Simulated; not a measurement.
Results of a calculation; reference values are marked as such.
At+, configuration [Hg] 6p4.

Code: a radial shooting solver on a logarithmic mesh with Libxc functionals. Model: scalar-relativistic Kohn-Sham, exchange-only LDA, spin-polarised, spherical densities, finite nucleus; open shells are filled with parallel spins first (spin-orbit coupling, left out, can overturn this in heavy ions); Fermi nuclear charge, rms radius 5.5391 fm.

Energy parts (eV):
part                   energy
total              -621473.49
kinetic             709493.39
electron-nucleus  -1556713.30
Hartree             236356.47
exchange            -10610.05

Orbitals (lengths in bohr, moments of r in powers of bohr; <r^-3> diverges for s and p1/2):
| orbital | occ. | eigenvalue (eV) | <r^-3> |
|---|---|---|---|
| 1s up | 1 | -95789.44 | - |
| 1s down | 1 | -95789.40 | - |
| 2s up | 1 | -17374.35 | - |
| 2s down | 1 | -17374.33 | - |
| 2p up | 3 | -14790.86 | 34140 |
| 2p down | 3 | -14790.83 | 34140 |
| 3s up | 1 | -4244.202 | - |
| 3s down | 1 | -4244.177 | - |
| 3p up | 3 | -3510.909 | 8028 |
| 3p down | 3 | -3510.882 | 8028 |
| 3d up | 5 | -2794.086 | 952.1 |
| 3d down | 5 | -2794.061 | 952.1 |
| 4s up | 1 | -1004.158 | - |
| 4s down | 1 | -1004.118 | - |
| 4p up | 3 | -763.8443 | 2018 |
| 4p down | 3 | -763.8004 | 2018 |
| 4d up | 5 | -495.6261 | 213.7 |
| 4d down | 5 | -495.5776 | 213.7 |
| 4f up | 7 | -201.9765 | 45.00 |
| 4f down | 7 | -201.9239 | 45.00 |
| 5s up | 1 | -193.8717 | - |
| 5s down | 1 | -193.7575 | - |
| 5p up | 3 | -124.2869 | 412.3 |
| 5p down | 3 | -124.1486 | 412.7 |
| 5d up | 5 | -47.2421 | 30.91 |
| 5d down | 5 | -46.9120 | 31.20 |
| 6s up | 1 | -27.3774 | - |
| 6s down | 1 | -26.0176 | - |
| 6p up | 3 | -14.1418 | 44.97 |
| 6p down | 1 | -12.5626 | 45.31 |

The highest occupied level is 6p down at -12.563 eV. For comparison, the ionisation energy in NIST's Atomic Spectra Database is 17.88 eV (semi-empirical). In exact Kohn-Sham theory the highest level is minus the ionisation energy, but local and semilocal functionals leave it too shallow, through self-interaction and a potential that decays too fast; potentials with the right tail come closer. Spin moment in Bohr magnetons: 2.

Cost: the calculation behind this needed 0.31 s of wall time on one thread (processor not recorded).
